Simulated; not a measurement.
Reactions of AlClH4O2Si (`[OH][Al]([Cl])[O][SiH3]`).

Program: an electronic-structure code. Geometries: PBE0-D4/def2-TZVP. ΔE: electronic, gas phase. CCSD(T)/CBS adds triple-zeta CCSD(T) − MP2 to the extrapolated MP2 energy (def2 sets, frozen cores). This one scheme is used for every species. DFT in def2-TZVPP. B3LYP here is the variant with VWN-RPA as its local correlation; programs differ in this. def2 core potentials past Kr. For Br, Ga, In, Mg, Se outer-core shells are correlated without core-valence functions, which leaves a few kJ/mol of doubt a bond. Scalar relativity is left out up to krypton. Each species was taken in one conformer, which may not be the lowest. Close contacts that the SMILES don't draw, and that count in the energies: Al···Cl 2.59 Å in `C=C(Cl)[SiH2][AlH2]`.

| reaction | HF/CBS(def2) (kJ/mol) | B3LYP-D4 (kJ/mol) | ωB97M-V (kJ/mol) |
| --- | --- | --- | --- |
| `[OH][Al]([Cl])[O][SiH3]` + `OC[SiH2]S` → `[SiH3]OC[SiH2]S` + `[OH][Al]([OH])[Cl]` | 31 | 18 | 19 |
| `[OH][Al]([Cl])[O][SiH3]` + `OCBF` → `O[CH2][Al]([OH])[Cl]` + `FBO[SiH3]` | 38 | 23 | 23 |
| `[OH][Al]([Cl])[O][SiH3]` + `[Cl][GaH][Br]` → `[SiH3][O][Al]([Cl])[Br]` + `[OH][GaH][Cl]` | 47 | 43 | 41 |
| `[OH][Al]([Cl])[O][SiH3]` + `[NH2][Ga]([Cl])[O][SiH3]` → `[OH][Al]([O][SiH3])[O][SiH3]` + `[NH2][Ga]([Cl])[Cl]` | -49 | -43 | -42 |
| `[OH][Al]([Cl])[O][SiH3]` + `C[SiH2]N` → `C[SiH2]N[SiH3]` + `[OH][Al]([OH])[Cl]` | 68 | 52 | 50 |
| `[OH][Al]([Cl])[O][SiH3]` + `FC(F)(F)C1=CC(C(F)(F)F)=[O+][In-]([F])([F])[O]1` → `[OH][Al-]1([Cl])[O]C(C(F)(F)F)=CC(C(F)(F)F)=[O+]1` + `[F][In]([F])[O][SiH3]` | 8 | -3 | -1 |
| `[OH][Al]([Cl])[O][SiH3]` + `C[S][Mg][OH]` → `C[S][Mg][O][SiH3]` + `[OH][Al]([OH])[Cl]` | -11 | -12 | -13 |
| `[OH][Al]([Cl])[O][SiH3]` + `C=C(F)[SiH2][AlH2]` → `[OH][Al]([F])[O][SiH3]` + `C=C(Cl)[SiH2][AlH2]` | -29 | -52 | -54 |
| `[OH][Al]([Cl])[O][SiH3]` + `[CH3][Al]([OH])[SiH3]` → `[CH3][Al]([SiH3])[O][SiH3]` + `[OH][Al]([OH])[Cl]` | 0 | -2 | -1 |
| `[OH][Al]([Cl])[O][SiH3]` + `C#C[SeH]` → `C#C[Se][SiH3]` + `[OH][Al]([OH])[Cl]` | 70 | 45 | 44 |

Give the CCSD(T)/CBS values in the same order. (Estimate.)

The program gave: 20, 28, 38, -39, 50, 6, -16, -62, -1, 42 kJ/mol.

Largest T1 diagnostic: 0.017, for `[F][In]([F])[O][SiH3]`.

Wall times of runs on species here (4 to 18 atoms): PBE0-D4/def2-TZVPP single point (27 runs), 1.4 to 10 s each on 2 to 11 threads, plus one NVIDIA H100 GPU for 2 of the runs; B97M-V/def2-TZVPP single point (23 runs), 2.9 to 17 s each on 2 to 11 threads, plus one NVIDIA H100 GPU for 2 of the runs; PBE0-D4/def2-TZVP relaxation (27 runs), 9 s to 3.7 min each on 2 to 11 threads, plus one NVIDIA H100 GPU for 4 of the runs; PBE0-D4/def2-TZVP vibrational analysis (21 runs), 33 s to 4.9 min each on 2 to 8 threads, plus one NVIDIA H100 GPU for 2 of the runs. They ran on various AMD EPYC, Arm Neoverse and Intel Xeon processors (where recorded). Some hosts and some GPUs were shared with other jobs. The program was a development build.
